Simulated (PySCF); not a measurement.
Level of theory: delta-SCF UKS SCAN, pcX-2 on the ionised atom, pcseg-1 elsewhere, spin-free X2C in PySCF. Geometries: PBE0-D3(BJ)/def2-SVP; isolated species, one conformer each. Values against the vacuum level.

Question: Order these sites by rising C 1s binding energy.
A. C2 in `[CH3:1][CH:2]([CH3:3])[SiH2:4][SiH3:5]`
B. C3 in `[O:1]=[P:2]1([CH2:3][OH:4])[CH2:5][CH2:6][S:7][CH2:8][CH2:9]1`
C. C3 in `[CH2:1]=[CH:2][C@H:3]([CH3:4])[C:5](=[O:6])[OH:7]`
D. C3 in `[F:1][CH:2]1[CH2:3][CH2:4][CH2:5]1`
E. C2 in `[N:1]#[C:2][C:3]([NH2:4])=[O:5]`

Answer: A (290.18 eV), D (290.76 eV), C (291.31 eV), B (292.26 eV), E (293.06 eV).

From the lowest up, the atoms are bonded to: 2 C, H and Si (290.18); 2 C and 2 H (290.76); 3 C and H (291.31); O, 2 H and P (292.26); N (triple bond) and C (293.06).

Question: Order these sites by rising O 1s binding energy.
A. Oxygen in `N#CC(N)=O`
B. O7 in `[CH2:1]=[CH:2][C@H:3]([CH3:4])[C:5](=[O:6])[OH:7]`
C. O4 in `[O:1]=[P:2]1([CH2:3][OH:4])[CH2:5][CH2:6][S:7][CH2:8][CH2:9]1`

Answer: A (538.33 eV), C (538.71 eV), B (540.05 eV).

From the lowest up, the atoms are bonded to: C (double bond) (538.33); C and H (538.71); C and H (540.05).

Time and hardware: 5 timed runs behind this (inputs of 7 to 20 atoms) needed 22 s to 6.9 min of wall time each (median 58 s), on one thread of Intel Xeon Platinum 8259CL (where recorded). Some hosts were shared with other jobs, which can slow a run.
